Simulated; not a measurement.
The numbers below are computed, except where a source is named.
Isoelectronic series with 51 electrons, each ion in its NIST ground configuration. Code: a radial shooting solver on a logarithmic mesh with Libxc functionals. Model: scalar-relativistic Kohn-Sham, PBE, spin-polarised, spherical densities, point nucleus; open shells are filled with parallel spins first (spin-orbit coupling, left out, can overturn this in heavy ions). Total energies (hartree) and mean radii <r> (bohr) (* marks an orbital that is empty in some or all of the ions):

ion    configuration  E (hartree)  4f down*   4f up  4d down
Yb19+  [Kr] 4d10 4f5  -13925.6069    0.5332  0.5305   0.5201
Pt27+  [Kr] 4d10 4f5  -18075.3909    0.4184  0.4167   0.4297
Rn35+  [Kr] 4d10 4f5  -22892.7274    0.3473  0.3462   0.3662
Pu43+  [Kr] 4d10 4f5  -28448.6034    0.2979  0.2971   0.3189
No51+  [Kr] 4d10 4f5  -34845.7280    0.2612  0.2606   0.2822

Time and hardware: 5 timed runs behind this needed 0.23 to 3.8 s of wall time each (median 0.25 s), on one thread of Intel Xeon Platinum 8375C. The hosts were shared with other jobs.
